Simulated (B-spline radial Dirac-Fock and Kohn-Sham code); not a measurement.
X-ray scattering factor of Fr

System: the Fr atom in the configuration [Rn] 6d1 (an excited configuration).

The computed values come from a B-spline atomic structure program: Dirac-Fock orbitals of the configuration average with a finite nucleus. f₀ is the Fourier transform of the spherical electron density, S the Waller-Hartree incoherent function, and s = sin θ/λ.

```tsv
s (Å⁻¹)	f₀	S
0	87.000	0.000
0.1	81.685	5.019
0.12	80.070	6.295
0.15	77.471	8.216
0.18	74.796	10.112
0.22	71.306	12.584
0.27	67.242	15.500
0.32	63.547	18.103
0.4	58.258	21.681
0.48	53.532	24.916
0.59	47.790	29.147
0.72	42.083	33.765
0.88	36.425	38.719
1.08	30.792	43.681
1.32	25.375	48.354
1.61	20.468	53.106
1.97	16.608	58.211
2.4	14.003	63.315
2.94	11.706	68.117
3.59	9.206	72.033
4.39	6.858	75.315
5.36	5.318	78.108
6.55	4.413	80.469
```

f₀ starts at the number of electrons, 87, and has fallen to half at s ≈ 0.69 Å⁻¹. The sum of ⟨r²⟩ over the electrons is 145.5 bohr². It fixes the forward electron scattering factor, f_e(0) = (a₀/3)Σ⟨r²⟩ = 25.669 Å.
